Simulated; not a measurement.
C3H4O, SMILES `C1=COC1` (charge 0, multiplicity 1).

Cartesian coordinates (Å):
```xyz
8

C      0.2984     0.7830     0.0495
C      1.0335    -0.2996    -0.2092
O      0.0343    -1.2579    -0.1647
C     -0.8908    -0.1415     0.1298
H      0.4629     1.8393     0.1557
H      2.0580    -0.5746    -0.4138
H     -1.3522    -0.2856     1.1066
H     -1.6441    -0.0631    -0.6539
```
Charge 0, spin multiplicity 1.

Frozen-core energies in 6-31g from the program at a geometry from B3LYP-D3(BJ)/def2-TZVP; the HF reference has <S^2> = 0.00 and the T1 diagnostic is 0.013.

```tsv
level	energy (Ha)
HF	-190.61047
MP2	-190.99773
CCSD	-191.02697
CCSD(T)	-191.03942
```

Q: Estimate the energy of CCSDT(Q), and give each level's difference from CCSDT(Q).

A: 
```
level     energy (Ha)  difference from CCSDT(Q) (mHa)
--------  -----------  ------------------------------
MP2        -190.99773                           43.73
CCSD       -191.02697                           14.50
CCSD(T)    -191.03942                            2.05
CCSDT(Q)   -191.04146                            0.00
```
